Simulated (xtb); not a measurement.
Method: GFN2-xTB (xtb).

```
xtb start.xyz --ohess tight --gfn 2 --chrg 0 --uhf 0 --iterations 400

# start.xyz
21

Hf     0.000000     0.000000     0.000000
N      0.113137    -2.345023     0.426634
C     -0.588317    -3.291673    -0.449556
C      0.056740    -2.850556     1.804003
H     -0.223611    -4.315151    -0.301299
H     -1.670269    -3.281274    -0.270926
H     -0.414614    -3.060486    -1.507764
H     -0.959270    -2.795061     2.212999
H      0.394706    -3.892319     1.858863
H      0.722691    -2.282762     2.465475
N     -1.148975     1.079781     1.791056
C     -1.628719     2.459046     1.638197
C     -0.705145     0.888480     3.177530
H     -2.361575     2.712854     2.413441
H     -0.805081     3.181112     1.691844
H     -2.143686     2.598926     0.679726
H      0.212905     1.449993     3.388528
H     -1.476275     1.207384     3.888978
H     -0.515345    -0.170134     3.393718
Br     2.649534     1.060165    -0.210236
Br    -1.407365     0.457087    -2.449199
```

Output:

```
[...]
     2   7 N        2.560    -0.399    30.362     8.183
     3   6 C        4.002    -0.006    20.614     6.450
     4   6 C        3.934    -0.005    20.608     6.451
     5   1 H        0.923     0.041     2.438     2.442
     6   1 H        0.922     0.026     2.643     2.542
     7   1 H        0.924     0.053     2.283     2.363
     8   1 H        0.922     0.021     2.719     2.579
     9   1 H        0.923     0.040     2.455     2.450
    10   1 H        0.924     0.053     2.278     2.360
    11   7 N        2.560    -0.401    30.430     8.193
    12   6 C        4.100    -0.013    20.730     6.467
    13   6 C        4.036    -0.012    20.705     6.464
    14   1 H        0.923     0.043     2.403     2.424
    15   1 H        0.922     0.046     2.369     2.407
    16   1 H        0.924     0.064     2.158     2.297
    17   1 H        0.922     0.042     2.424     2.435
    18   1 H        0.923     0.042     2.426     2.436
    19   1 H        0.924     0.047     2.352     2.399
    20  35 Br       0.754    -0.338   193.961    22.453
    21  35 Br       0.754    -0.335   193.876    22.448

 Mol. C6AA /au·bohr⁶  :       7574.934033
 Mol. C8AA /au·bohr⁸  :     357866.419476
 Mol. α(0) /au        :        133.092800

Wiberg/Mayer (AO) data.
largest (>0.10) Wiberg bond orders for each atom

 ---------------------------------------------------------------------------
     #   Z sym  total        # sym  WBO       # sym  WBO       # sym  WBO
 ---------------------------------------------------------------------------
     1  72 Hf   3.907 --    20 Br   0.849    21 Br   0.841    11 N    0.787
                             2 N    0.777
     2   7 N    3.080 --     4 C    1.013     3 C    1.011     1 Hf   0.777
     3   6 C    3.991 --     2 N    1.011     5 H    0.970     6 H    0.953
                             7 H    0.941
     4   6 C    3.991 --     2 N    1.013     9 H    0.970     8 H    0.955
                            10 H    0.943
     5   1 H    0.998 --     3 C    0.970
     6   1 H    0.998 --     3 C    0.953
     7   1 H    0.997 --     3 C    0.941
     8   1 H    0.998 --     4 C    0.955
     9   1 H    0.998 --     4 C    0.970
    10   1 H    0.997 --     4 C    0.943
    11   7 N    3.070 --    13 C    1.014    12 C    1.009     1 Hf   0.787
    12   6 C    3.990 --    11 N    1.009    14 H    0.970    16 H    0.937
                            15 H    0.934
    13   6 C    3.992 --    11 N    1.014    18 H    0.970    19 H    0.945
                            17 H    0.939
    14   1 H    0.997 --    12 C    0.970
    15   1 H    0.997 --    12 C    0.934
    16   1 H    0.995 --    12 C    0.937
    17   1 H    0.996 --    13 C    0.939
    18   1 H    0.998 --    13 C    0.970
    19   1 H    0.995 --    13 C    0.945
    20  35 Br   1.084 --     1 Hf   0.849
    21  35 Br   1.081 --     1 Hf   0.841
 ---------------------------------------------------------------------------

Topologies differ in total number of bonds
Writing topology from bond orders to xtbtopo.mol

molecular dipole:
                 x           y           z       tot (Debye)
 q only:       -0.865      -0.589       1.108
   full:       -1.551      -1.474       1.791       7.092
molecular quadrupole (traceless):
                xx          xy          yy          xz          yz          zz
 q only:       -5.310      -2.231       6.060      -3.034       0.759      -0.749
  q+dip:       -8.323      -5.666      12.566      -9.981       2.729      -4.242
   full:       -8.089      -5.511      12.130      -9.453       2.192      -4.041

           -------------------------------------------------
          |                Geometry Summary                 |
           -------------------------------------------------

      molecular mass/u    :      426.4436733
   center of mass at/Å    :        0.1817803       0.0764312       0.1662336
  moments of inertia/u·Å² :        0.8781399E+03   0.1068204E+04   0.1281946E+04
rotational constants/cm⁻¹ :        0.1919698E-01   0.1578129E-01   0.1315003E-01

 * 20 selected distances

     #   Z          #   Z                                           value/Å
     1  72 Hf       2   7 N                                       1.9786175
     2   7 N        3   6 C                                       1.4535361
     2   7 N        4   6 C                                       1.4512724
     3   6 C        5   1 H                                       1.0989935
     3   6 C        6   1 H                                       1.1054463
     3   6 C        7   1 H                                       1.0965751
     4   6 C        8   1 H                                       1.1051865
     4   6 C        9   1 H                                       1.0990262
     4   6 C       10   1 H                                       1.0961924
     1  72 Hf      11   7 N                                       1.9815980
    11   7 N       12   6 C                                       1.4576013
    11   7 N       13   6 C                                       1.4536532
    12   6 C       14   1 H                                       1.0979855
    12   6 C       15   1 H                                       1.1088152
    12   6 C       16   1 H                                       1.0964899
    13   6 C       17   1 H                                       1.1077104
    13   6 C       18   1 H                                       1.0983220
    13   6 C       19   1 H                                       1.0941503 (min)
     1  72 Hf      20  35 Br                                      2.4994592
     1  72 Hf      21  35 Br                                      2.5030617 (max)

 * 4 distinct bonds (by element types)

   Z      Z             #   av. dist./Å        max./Å        min./Å
   1 H    6 C          12     1.1004078     1.1088152     1.0941503
   6 C    7 N           4     1.4540158     1.4576013     1.4512724
   7 N   72 Hf          2     1.9801077     1.9815980     1.9786175
  35 Br  72 Hf          2     2.5012605     2.5030617     2.4994592

           -------------------------------------------------
          |               Frequency Printout                |
           -------------------------------------------------
 projected vibrational frequencies (cm⁻¹)
eigval :       -0.00    -0.00    -0.00    -0.00    -0.00     0.00
eigval :       29.53    34.40    48.36    54.13    64.64    76.01
eigval :       87.54   122.65   151.64   163.33   179.27   195.96
Molecule has no symmetry elements
It seems to be the C1 point group
eigval :      215.66   223.37   228.83   234.80   241.15   330.81
eigval :      371.67   506.53   522.18   956.52   971.60  1035.32
eigval :     1043.92  1070.98  1072.10  1112.11  1112.92  1117.99
eigval :     1132.49  1215.77  1228.71  1405.71  1409.47  1418.80
eigval :     1423.14  1452.95  1457.16  1463.22  1469.31  1494.98
eigval :     1496.80  1503.37  1507.09  2760.91  2771.28  2790.85
eigval :     2792.95  2884.91  2890.20  2895.12  2901.24  2919.95
eigval :     2926.29  2926.74  2948.63
 reduced masses (amu)
   1: 93.55   2: 87.12   3: 64.91   4: 65.37   5:104.22   6: 50.11   7: 12.82   8: 14.88
   9: 86.50  10: 46.17  11: 74.64  12: 49.22  13: 29.41  14: 20.14  15: 13.67  16: 15.17
  17: 23.64  18: 67.52  19:  2.84  20: 27.39  21: 87.48  22: 35.70  23: 14.00  24: 19.76
  25: 15.57  26: 15.49  27: 17.98  28:  9.32  29:  9.10  30:  3.69  31:  3.50  32:  3.03
  33:  3.06  34:  4.67  35:  4.77  36: 12.14  37: 11.96  38:  7.79  39:  8.15  40:  2.47
  41:  2.44  42:  2.66  43:  2.70  44:  1.56  45:  1.55  46:  1.55  47:  1.54  48:  1.58
  49:  1.57  50:  1.54  51:  1.55  52:  1.72  53:  1.72  54:  1.77  55:  1.75  56:  1.71
  57:  1.60  58:  1.70  59:  1.70  60:  1.62  61:  1.61  62:  1.63  63:  1.65
 IR intensities (km·mol⁻¹)
   1:  0.19   2:  0.88   3:  0.88   4:  0.92   5:  0.02   6:  1.14   7:  0.11   8:  0.59
   9:  8.45  10:  3.69  11:  7.73  12:  8.28  13:  6.25  14:  7.69  15:  3.68  16:  5.85
  17:  3.55  18: 12.22  19:  0.08  20: 10.79  21: 40.50  22: 18.58  23:  2.71  24: 20.52
  25: 36.91  26: 27.53  27: 41.51  28: 47.38  29: 52.71  30:  2.21  31:  1.32  32:  0.05
  33:  0.21  34: 11.93  35:  6.51  36: 22.32  37: 29.18  38:  6.97  39: 11.34  40:  1.57
  41:  3.23  42:  2.34  43:  1.17  44:  0.85  45:  2.18  46: 16.10  47:  4.37  48:  6.03
  49:  4.28  50:  1.11  51:  5.56  52: 40.93  53: 83.06  54: 14.81  55:123.83  56: 10.92
  57:155.13  58: 35.06  59:107.93  60: 50.73  61: 39.29  62: 25.57  63: 24.33
 Raman intensities (Ä⁴*amu⁻¹)
   1:  0.00   2:  0.00   3:  0.00   4:  0.00   5:  0.00   6:  0.00   7:  0.00   8:  0.00
   9:  0.00  10:  0.00  11:  0.00  12:  0.00  13:  0.00  14:  0.00  15:  0.00  16:  0.00
  17:  0.00  18:  0.00  19:  0.00  20:  0.00  21:  0.00  22:  0.00  23:  0.00  24:  0.00
  25:  0.00  26:  0.00  27:  0.00  28:  0.00  29:  0.00  30:  0.00  31:  0.00  32:  0.00
  33:  0.00  34:  0.00  35:  0.00  36:  0.00  37:  0.00  38:  0.00  39:  0.00  40:  0.00
  41:  0.00  42:  0.00  43:  0.00  44:  0.00  45:  0.00  46:  0.00  47:  0.00  48:  0.00
  49:  0.00  50:  0.00  51:  0.00  52:  0.00  53:  0.00  54:  0.00  55:  0.00  56:  0.00
  57:  0.00  58:  0.00  59:  0.00  60:  0.00  61:  0.00  62:  0.00  63:  0.00
 output can be read by thermo (or use thermo option).
 writing <g98.out> molden fake output.
 recommended (thermochemical) frequency scaling factor: 1.0
           -------------------------------------------------
          |             Thermodynamic Functions             |
           -------------------------------------------------

c1  symmetry found (for desy threshold:  0.10E+00) used in thermo

          ...................................................
          :                      SETUP                      :
          :.................................................:
          :  # frequencies                          57      :
          :  # imaginary freq.                       0      :
          :  linear?                             false      :
          :  only rotor calc.                    false      :
          :  symmetry                               c1      :
          :  rotational number                       1      :
          :  scaling factor                  1.0000000      :
          :  rotor cutoff                   50.0000000 cm⁻¹ :
          :  imag. cutoff                  -20.0000000 cm⁻¹ :
          :.................................................:

    mode    ω/cm⁻¹     T·S(HO)/kcal·mol⁻¹    T·S(FR)/kcal·mol⁻¹   T·S(vib)
   ------------------------------------------------------------------------
       1     29.53    -1.74740 ( 10.85%)    -1.21241 ( 89.15%)    -1.27043
       2     34.40    -1.65710 ( 18.31%)    -1.16719 ( 81.69%)    -1.25687
       3     48.36    -1.45602 ( 46.66%)    -1.06636 ( 53.34%)    -1.24818
       4     54.13    -1.38953 ( 57.87%)    -1.03295 ( 42.13%)    -1.23930
       5     64.64    -1.28507 ( 73.64%)    -0.98038 ( 26.36%)    -1.20476
       6     76.01    -1.19003 ( 84.23%)    -0.93242 ( 15.77%)    -1.14940
       7     87.54    -1.10740 ( 90.38%)    -0.89057 (  9.62%)    -1.08654
       8    122.65    -0.91178 ( 97.31%)    -0.79068 (  2.69%)    -0.90852
       9    151.64    -0.79054 ( 98.83%)    -0.72784 (  1.17%)    -0.78981
      10    163.33    -0.74860 ( 99.13%)    -0.70584 (  0.87%)    -0.74823
      11    179.27    -0.69648 ( 99.40%)    -0.67826 (  0.60%)    -0.69637
      12    195.96    -0.64719 ( 99.58%)    -0.65189 (  0.42%)    -0.64721
      13    215.66    -0.59487 ( 99.71%)    -0.62351 (  0.29%)    -0.59495
      14    223.37    -0.57590 ( 99.75%)    -0.61311 (  0.25%)    -0.57599
      15    228.83    -0.56295 ( 99.77%)    -0.60596 (  0.23%)    -0.56304
      16    234.80    -0.54917 ( 99.79%)    -0.59833 (  0.21%)    -0.54927
      17    241.15    -0.53499 ( 99.82%)    -0.59043 (  0.18%)    -0.53510
   ------------------------------------------------------------------------

   temp. (K)  partition function   enthalpy   heat capacity  entropy
                                   cal/mol     cal/K/mol   cal/K/mol   J/K/mol
 298.15  VIB  0.118E+08             8159.223     39.225     55.096
         ROT  0.265E+07              888.752      2.981     32.372
         INT  0.313E+14             9047.975     42.206     87.468
         TR   0.852E+28             1481.254      4.968     44.021
         TOT                       10529.2288    47.1745   131.4887   550.1488

       T/K    H(0)-H(T)+PV         H(T)/Eh          T*S/Eh         G(T)/Eh
   ------------------------------------------------------------------------
    298.15    0.167794E-01    0.174119E+00    0.624745E-01    0.111644E+00
   ------------------------------------------------------------------------

         :::::::::::::::::::::::::::::::::::::::::::::::::::::
         ::                  THERMODYNAMIC                  ::
         :::::::::::::::::::::::::::::::::::::::::::::::::::::
         :: total free energy         -30.236168406637 Eh   ::
         ::.................................................::
         :: total energy              -30.347812503337 Eh   ::
         :: zero point energy           0.157339240723 Eh   ::
         :: G(RRHO) w/o ZPVE           -0.045695144023 Eh   ::
         :: G(RRHO) contrib.            0.111644096700 Eh   ::
         :::::::::::::::::::::::::::::::::::::::::::::::::::::

optimized geometry written to: xtbopt.xyz

           -------------------------------------------------
          | TOTAL ENERGY              -30.347812503337 Eh   |
          | TOTAL ENTHALPY            -30.173693868390 Eh   |
          | TOTAL FREE ENERGY         -30.236168406637 Eh   |
          | GRADIENT NORM               0.000092640775 Eh/α |
          | HOMO-LUMO GAP               2.130854510594 eV   |
           -------------------------------------------------

------------------------------------------------------------------------
```

Cost: roughly 6 core-seconds.
